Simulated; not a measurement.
Values are calculated unless marked as measured or tabulated.
The thorium ion Th+ inside a hard spherical wall (all orbitals vanish at R), configuration held at [Rn] 6d1 7s2 and not refilled when levels cross. Level of theory: scalar-relativistic Kohn-Sham, PBE, spin-polarised, spherical densities, point nucleus; open shells are filled with parallel spins first (spin-orbit coupling, left out, can overturn this in heavy ions) (a radial shooting solver on a logarithmic mesh with Libxc functionals). Eigenvalues in eV for spin up, with the zero of energy where the potential of the charges vanishes at infinity; a dash marks a level that is unbound or too diffuse for the functional's potential to be trusted. A positive occupied level is held by the wall or, in an anion where self-interaction has pushed it up, behind a barrier. The pressure on the wall is -dE/dV.

R (bohr)  E (hartree)  kinetic (hartree)    e(6s)    e(6p)    e(7s)   e(6d)  e(7p, empty)  e(7d, empty)  pressure (GPa)
free      -26447.3905          30866.019  -53.422  -30.782  -10.288  -9.774        -6.015             -               0
20        -26447.3905          30866.019  -53.422  -30.782  -10.288  -9.774        -6.015             -        < 0.0001
10        -26447.3901          30866.025  -53.397  -30.758  -10.268  -9.754        -5.932        -1.329          0.0139
8         -26447.3840          30866.085  -53.188  -30.559  -10.080  -9.580        -5.436         0.663           0.314
2.5       -26435.0016          30915.003  -17.407   10.467   101.24  49.898        137.30        187.46            8810
2         -26412.8903          30990.812   25.989   66.580   238.72  125.99        293.91        363.53           44800
1.5       -26329.0283          31252.137   183.95   258.74   633.57  354.36        725.27        822.16          338000

Timing: 7 timed runs behind this took 0.33 to 0.39 s of wall time each (median 0.35 s), on one thread (processor not recorded).
